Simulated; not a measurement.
Reaction (substitution at a C–S bond): `[SiH3]C([SiH3])S` + `BO` → `BOC([SiH3])[SiH3]` + H₂S

Calculated with an electronic-structure code (gas phase, PBE0-D4/def2-TZVP geometries, no zero-point term in ΔE). CCSD(T)/CBS is the MP2 limit (def2-TZVPP, def2-QZVPP) plus CCSD(T) − MP2 in def2-TZVPP, frozen cores. This one scheme is used for every species. DFT in def2-TZVPP. B3LYP here is the variant with VWN-RPA as its local correlation; programs differ in this. Each species was taken in one conformer, which may not be the lowest.

`[SiH3]C([SiH3])S`:

Z-matrix (Å, degrees):
```
Si
C 1 1.879
H 1 1.490 2 110.7
H 1 1.487 2 108.3 3 -119.1
H 1 1.484 2 110.1 3 121.2
Si 2 1.879 1 116.2 3 56.2
S 2 1.826 1 109.4 3 -179.3
H 2 1.096 1 108.3 3 -65.8
H 6 1.487 2 108.3 1 63.0
H 6 1.484 2 110.1 1 -177.3
H 6 1.490 2 110.7 1 -56.1
H 7 1.344 2 96.7 1 -64.1
```

`BO`:

Z-matrix (Å, degrees):
```
B
O 1 1.348
H 1 1.196 2 116.8
H 1 1.202 2 120.7 3 -180.0
H 2 0.961 1 113.5 3 180.0
```

`BOC([SiH3])[SiH3]`:

Cartesian coordinates in Å:
```
B -1.920 -0.609 -1.279
O -1.027 0.231 -0.734
C 0.071 -0.230 0.069
Si -0.114 0.483 1.813
Si 1.690 0.253 -0.783
H -2.793 -0.115 -1.929
H -1.818 -1.794 -1.103
H 0.043 -1.327 0.147
H -1.419 0.060 2.383
H 0.995 -0.038 2.656
H -0.049 1.965 1.766
H 1.725 -0.337 -2.147
H 2.824 -0.274 0.021
H 1.794 1.731 -0.880
```

H₂S:

Cartesian coordinates in Å:
```
S -0.126 0.587 -0.153
H -0.716 -0.311 0.650
H 0.841 -0.277 -0.498
```

| level | ΔE (kJ/mol) |
| --- | --- |
| B3LYP-D4 | 53.8 |
| ωB97X-V | 56.4 |
| ωB97M-V | 60.1 |
| CCSD(T)/def2-TZVPP | 59.6 |

Problem. What does CCSD(T)/CBS give? (Estimate.)

Solution. Computed: +63.7 kJ/mol. The listed levels differ from it by -9.9, -7.3, -3.6, -4.1 kJ/mol.

Largest T1 diagnostic among the species: 0.014.

From PBE to PBE0 (25 % exact exchange), in def2-TZVPP and without D4, ΔE moves by +4.1 kJ/mol. In def2-TZVPP, CCSD(T) changes the Hartree–Fock value by +6.9 kJ/mol (the triples alone add +1.5 kJ/mol) and MP2 changes it by +18.3 kJ/mol.

CCSD(T)/CBS has its own doubt, a few kJ/mol and more with outer-core shells, so smaller differences from it don't rank the levels.

Wall times of runs on species here (3 to 14 atoms): PBE0-D4/def2-TZVPP single point (4 runs), 0.25 to 4.6 s each on 2 to 4 threads; B3LYP-D4/def2-TZVPP single point (4 runs), 0.25 to 7.5 s each on 2 to 4 threads; wB97M-V/def2-TZVPP single point (4 runs), 0.7 to 16 s each on 2 to 4 threads; PBE0-D4/def2-TZVP relaxation (4 runs), 0.6 to 33 s each on 2 to 4 threads; CCSD(T)/def2-QZVPP single point (2 runs), 8 to 37 s each on 2 threads; CCSD(T)/def2-TZVPP single point (4 runs), 0.3 s to 17 min each on 2 to 4 threads. They ran on Arm Neoverse V1 or Arm Neoverse V2 (where recorded). Some hosts were shared, and the program was a development build.
